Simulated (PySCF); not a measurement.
# trimethyl phosphate: calculation and literature

Atoms are numbered as in `[CH3:1][O:2][P:3](=[O:4])([O:5][CH3:6])[O:7][CH3:8]`. Hydrogens are named by the atom that carries them.

Measured values that the calculation should reproduce: δ $^{31}$P P3 3.0 ppm (measured; solution, CDCl3; B. Maryasin, H. Zipse, Phys. Chem. Chem. Phys. 13 (2011) 5150).
δ $^{31}$P P3 0.0 ppm (measured; E. Pretsch, P. Bühlmann, M. Badertscher, Structure Determination of Organic Compounds, 4th ed., Springer 2009).
δ $^{1}$H H(C1)/H(C6)/H(C8) 3.78 ppm (measured; solution; E. Pretsch, P. Bühlmann, M. Badertscher, Structure Determination of Organic Compounds, 4th ed., Springer 2009).
δ $^{31}$P P3 3.7 ppm (measured; solution, C6D6; B. Maryasin, H. Zipse, Phys. Chem. Chem. Phys. 13 (2011) 5150).

[PySCF 2.14: geometry: PBE0-D3(BJ)/def2-TZVP; NMR shieldings at wB97X-D/pcSseg-2/GIAO; in vacuum; averaged over atoms made equivalent by symmetry, fast rotation or ring inversion; single conformer; non-relativistic]

Task: How close does the calculation come?

Result: 
Reference values: measured (solution, CDCl3; B. Maryasin, H. Zipse, Phys. Chem. Chem. Phys. 13 (2011) 5150).
```
atoms                  quantity  reference  computed  computed, scaled
   P3  δ $^{31}$P vs 85 % H3PO4        3.0       6.0               4.7
```

Reference values: measured (E. Pretsch, P. Bühlmann, M. Badertscher, Structure Determination of Organic Compounds, 4th ed., Springer 2009).
| atoms | quantity | reference | computed | computed, scaled |
| --- | --- | --- | --- | --- |
| P3 | δ $^{31}$P vs 85 % H3PO4 | 0.0 | 6.0 | 4.7 |

Reference values: measured (solution; E. Pretsch, P. Bühlmann, M. Badertscher, Structure Determination of Organic Compounds, 4th ed., Springer 2009).
```json
{"atoms": "H(C1)/H(C6)/H(C8)", "quantity": "δ $^{1}$H", "reference": "3.78", "computed": "3.69", "computed, scaled": "3.60"}
```

Reference values: measured (solution, C6D6; B. Maryasin, H. Zipse, Phys. Chem. Chem. Phys. 13 (2011) 5150).
| atoms | quantity | reference | computed | computed, scaled |
| --- | --- | --- | --- | --- |
| P3 | δ $^{31}$P vs 85 % H3PO4 | 3.7 | 6.0 | 4.7 |

Computed shifts are σ(ref) − σ with the named reference compound (TMS for H and C) calculated as an isolated molecule at the same level. The measured values may be among those fitted. Expected solution values come from regression of measured δ (H and C: mostly CDCl3, vs TMS) on computed σ: $^{1}$H: δ = 29.41 − 0.924σ (rms 0.16 ppm, 293 shifts, 0.17 ppm with the 4 outliers that the fit left out); $^{31}$P: δ = 274.37 − 0.895σ (rms 15.9 ppm, 39 shifts vs H3PO4, solution or neat liquid). A few per cent of atoms miss by over 2 rms, more outside the fitted compound classes.

Task: How far are the unscaled $^{31}$P shifts from the references?

Result: Mean signed difference +3.77 ppm, mean absolute 3.77 ppm over 3 comparisons; the largest is +6.0 ppm at P3 (phosphorus bonded to 4 O).

Time and hardware: the wB97X-D/pcSseg-2 NMR shielding run behind this (17 atoms in its input) took 3 min (wall time) on 2 threads of Intel Xeon at 2.7 GHz, with a peak memory of 2.8 GiB. The host was shared, so the time is rough.
